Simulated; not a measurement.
Ds, configuration [Rn] 5f14 6d9 7s1 (a chosen configuration; the ground configuration is not known).

Calculated with a radial shooting solver on a logarithmic mesh with Libxc functionals: scalar-relativistic Kohn-Sham, r2SCAN, spin-polarised, spherical densities, finite nucleus; open shells are filled with parallel spins first (spin-orbit coupling, left out, can overturn this in heavy ions); meta-GGA in the generalised Kohn-Sham scheme; Fermi nuclear charge, rms radius 6.05 fm (estimated from 0.836 A^(1/3) + 0.57 fm).

Energy parts (hartree):
total: -44680.0488
kinetic: 58219.6597
electron-nucleus: -118267.2515
Hartree: 16026.3871
exchange-correlation: -658.8441

Orbitals (lengths in bohr, moments of r in powers of bohr):
orbital  occ.  eigenvalue (hartree)      <r>
1s up       1             -6728.859  0.01016
1s down     1             -6728.859  0.01016
2s up       1             -1358.983  0.04261
2s down     1             -1358.981  0.04261
2p up       3             -1034.296  0.04255
2p down     3             -1034.295  0.04255
3s up       1             -362.8504   0.1110
3s down     1             -362.8499   0.1110
3p up       3             -275.7938   0.1201
3p down     3             -275.7931   0.1201
3d up       5             -220.6863   0.1108
3d down     5             -220.6851   0.1108
4s up       1             -102.6745   0.2370
4s down     1             -102.6728   0.2370
4p up       3             -74.43122   0.2644
4p down     3             -74.42982   0.2644
4d up       5             -53.35853   0.2731
4d down     5             -53.35678   0.2731
4f up       7             -33.52139   0.2601
4f down     7             -33.51966   0.2601
5s up       1             -25.95768   0.4715
5s down     1             -25.95379   0.4715
5p up       3             -16.68904   0.5426
5p down     3             -16.68562   0.5426
5d up       5              -9.07937   0.6138
5d down     5              -9.07581   0.6138
5f up       7              -2.07749   0.7521
5f down     7              -2.07183   0.7512
6s up       1              -4.40142   0.9794
6s down     1              -4.39226   0.9781
6p up       3              -1.99036    1.237
6p down     3              -1.96932    1.230
6d up       5              -0.23412    1.932
6d down     4              -0.18910    1.927
7s up       1              -0.32656    2.604
7s down     0              -0.26157    2.678

The highest occupied level is 6d down at -5.146 eV. The configuration is held as typed, so some empty levels lie below it. The density falls to 0.001 e/bohr^3 at r = 4.40 bohr. The spin density at the nucleus is 1305 e/bohr^3 (1s 6, 2s -2, 3s 3, 4s 4, 5s 2, 6s -34, 7s 1325). Spin moment in Bohr magnetons: 2.

Time and hardware: the run behind this took 0.49 s on one thread (processor not recorded).
